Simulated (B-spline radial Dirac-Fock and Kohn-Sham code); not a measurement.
## Scattering functions of Ag³³⁺

System: silver as Ag³³⁺, configuration [Ne] 3s2 3p2.

These are calculated numbers from a B-spline atomic structure program; the model is relativistic Hartree-Fock (Dirac-Fock) wave functions, averaged over the configuration. f₀ is the Fourier transform of the spherical electron density, S the Waller-Hartree incoherent function, and s = sin θ/λ.

```csv
s (Å⁻¹),f₀,S
0,14.000,0.000
0.09,13.964,0.049
0.11,13.946,0.073
0.13,13.924,0.101
0.17,13.871,0.172
0.21,13.804,0.260
0.25,13.724,0.365
0.32,13.553,0.585
0.39,13.346,0.846
0.48,13.033,1.232
0.6,12.546,1.806
0.74,11.905,2.515
0.92,11.021,3.417
1.13,9.986,4.371
1.4,8.767,5.394
1.74,7.510,6.423
2.15,6.377,7.453
2.66,5.314,8.567
3.29,4.217,9.725
4.07,3.089,10.815
5.04,2.133,11.706
6.24,1.525,12.359
7.72,1.204,12.857
```

f₀ starts at the number of electrons, 14, and has fallen to half at s ≈ 1.92 Å⁻¹. The sum of ⟨r²⟩ over the electrons is 0.6116 bohr².
